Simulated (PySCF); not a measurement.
C4H13N2Si, SMILES CN(C)[SiH]N(C)C, doublet (GFN2-xTB optimised geometry):

```
20

C     -0.338     0.887    -1.103
N     -0.524    -0.028     0.000
C     -0.807     0.658     1.232
Si     0.227    -1.580     0.000
N     -0.191    -2.320    -1.510
C     -1.526    -2.265    -2.043
C      0.551    -3.446    -1.997
H     -0.130     0.327    -2.011
H     -1.246     1.480    -1.252
H      0.493     1.580    -0.918
H     -1.701     1.280     1.119
H     -0.978    -0.070     2.021
H      0.022     1.312     1.537
H      1.701    -1.580     0.000
H     -2.089    -3.181    -1.821
H     -2.055    -1.418    -1.615
H     -1.489    -2.149    -3.131
H      0.625    -3.400    -3.089
H      0.072    -4.397    -1.731
H      1.554    -3.437    -1.578
```

Method: PySCF with unrestricted PBE0/def2-SVP.

Question: What are the frontier orbital energies (α orbitals alone; a β orbital can be the lowest empty one) and the dipole moment?

Answer: HOMO-2 -7.36 eV, HOMO-1 -6.24 eV, HOMO -4.82 eV, LUMO 1.46 eV, LUMO+1 1.75 eV; dipole moment 0.94 D.

On the same geometry unrestricted PBE/def2-SVP in PySCF gives HOMO-2 -5.96 eV, HOMO-1 -4.88 eV, HOMO -3.64 eV, LUMO 0.61 eV, LUMO+1 0.88 eV; dipole moment 1.12 D.

Meta-Löwdin charges at PBE0/def2-SVP: C1 -0.19, N2 -0.42, C3 -0.19, Si4 0.58, N5 -0.39, C6 -0.19, C7 -0.19, H8 0.11, H9 0.09, H10 0.08, H11 0.09, H12 0.10, H13 0.08, H14 -0.13, H15 0.08, H16 0.11, H17 0.09, H18 0.09, H19 0.08, H20 0.11.
